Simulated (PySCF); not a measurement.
Proton-shift isomers of Oc1ccncc1. All species are isolated molecules in the gas phase. One relaxed conformer stands for each flexible species; it need not be the lowest. Strings in code marks are SMILES.

The numbers are results of TPSSh-D3(BJ)/def2-TZVP // B3LYP-D3(BJ)/def2-SVP run with PySCF, not measurements. All candidates: neutral, multiplicity 1. Excitations are Tamm–Dancoff values on a coarser integration grid. The basis has no diffuse functions, so Rydberg states are missing or too high.

```json
{
  "T1 excitation (TDA)": "3.61 eV",
  "HOMO": "-5.66 eV",
  "LUMO": "-0.94 eV"
}
```

### Question
Identify which member has these values.
A) `O=C1C=CN=CC1`
B) `Oc1ccncc1` (H–O–C–C torsion 0°)
C) `O=c1cc[nH]cc1`

### Answer
C, `O=c1cc[nH]cc1`. The others give `Oc1ccncc1` (H–O–C–C torsion 0°): 4.22 eV, -6.58 eV, -0.93 eV; `O=C1C=CN=CC1`: 2.70 eV, -6.54 eV, -2.89 eV
